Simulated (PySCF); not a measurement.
## Sn(SnH3)4: computed shieldings and shifts

Sn(SnH3)4, H12Sn5, point group C1.

Bonds: Sn1-Sn2, Sn1-Sn3, Sn1-Sn4, Sn1-Sn5. Sn2 carries H6, H7, H8; Sn3 carries H9, H10, H11; Sn4 carries H12, H13, H14; Sn5 carries H15, H16, H17.

GIAO calculations in PySCF 2.14.0 with density-fitted response routines on the PBE0-D3(BJ)/def2-SVP structure: isolated species, scalar relativity only through the core potential, equivalent atoms averaged; basis pcSseg-1 (def2-TZVP on Sn).

Q: Give the isotropic shieldings (ppm) with KT2, PBE0.

A: 
```csv
atoms,environment,KT2,PBE0
H6/H7/H8/H9/H10/H11/H12/H13/H14/H15/H16/H17,hydrogen on a Sn bonded to Sn,26.38,26.59
HOMO–LUMO gap (eV),–,4.28,5.94
```

Q: And the chemical shifts, against references computed in the same way?

A: 
```tsv
atoms	nucleus, reference	KT2	PBE0
H6/H7/H8/H9/H10/H11/H12/H13/H14/H15/H16/H17	¹H, TMS	4.80	4.68
```

Sn is described by an effective core potential, so it has no shielding of its own here; spin–orbit effects on the atoms bonded to it, which can be large, are absent, and the values of these neighbours are rough.

Wall-clock times with 17 atoms in the input: PBE0/pcSseg-1 Sn:def2-TZVP NMR shielding, 4.3 min; KT2/pcSseg-1 Sn:def2-TZVP NMR shielding, 5.6 min. They ran on one thread of AMD EPYC. This isn't a like-for-like benchmark. The hosts were shared with other jobs, which can slow a run.
